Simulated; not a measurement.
Q: The table gives one normalised radial function P(r) = r R(r) of Ac in [Hg] 6p5.5 6d1.5 7s2 (r in bohr). Method: non-relativistic Kohn-Sham, TPSS, spin-polarised, spherical densities, point nucleus; open shells are filled with parallel spins first (spin-orbit coupling, left out, can overturn this in heavy ions); meta-GGA in the generalised Kohn-Sham scheme; relativity is left out, which matters for an element this heavy; computed with a radial shooting solver on a logarithmic mesh with Libxc functionals.

r          P
0.0007831   0.0215
0.001276    0.0334
0.002062    0.0502
0.003359    0.0723
0.005471    0.0950
0.008913    0.1047
0.01452     0.0740
0.02365    -0.0237
0.03853    -0.1491
0.06277    -0.1208
0.1023      0.1547
0.1666      0.1564
0.2692     -0.3042
0.4386      0.0367
0.7145      0.4635
1.164      -0.5091
1.896      -0.8451
3.089      -0.2561
5.032      -0.0183
8.197      -0.0002
13.35      0.0000

Which n and l does it have? It may be an empty orbital.

A: n = 6, l = 0: the number of nodes gives n - l - 1 = 5, the rise at small r (about r^(l+1)) gives l, and the extent must fit the shell. The curve is that of 6s down; the table hardly tells the two spins apart. 6s down: eigenvalue -32.925 eV, 5 radial nodes at r = 0.0216, 0.0799, 0.197, 0.429, 0.939 bohr, <r> = 1.79 bohr, 90 % of the charge inside 2.54 bohr.

Time and hardware: the calculation behind this took 0.54 s of wall time on one thread (processor not recorded).
